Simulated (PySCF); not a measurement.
## Radial density of Cf⁹³⁺ (californium, charge +93)

UHF, [He] 2s2 2p1, 2P determinant. Calculation: PySCF 2.14, in an even-tempered Gaussian basis (17 s from 86 bohr⁻², ratio 2.2; 10 p from 110 bohr⁻², ratio 2.2; 5 d from 410 bohr⁻², ratio 2.4; 5 f from 610 bohr⁻², ratio 2.4; 4 g from 910 bohr⁻², ratio 2.4); no relativity, point nucleus.

```
r (bohr)  4πr²ρ (e/bohr)  4πr²(ρα − ρβ)
0.000252          0.5050         0.0000
0.000424           1.382         0.0000
0.000712           3.693         0.0001
 0.00120           9.499         0.0006
 0.00202           22.89         0.0046
 0.00339           49.38         0.0328
 0.00570           88.43         0.2097
 0.00959           115.5         1.1516
  0.0161           90.03         4.8918
  0.0271           45.78        13.5612
  0.0456           53.43        18.3799
  0.0768           30.95         7.4645
   0.129           2.041         0.3980
   0.217        0.005158         0.0008
```

A non-relativistic calculation at this Z misses sizeable relativistic shifts. Spin-orbit coupling, absent here, splits the open shell strongly.
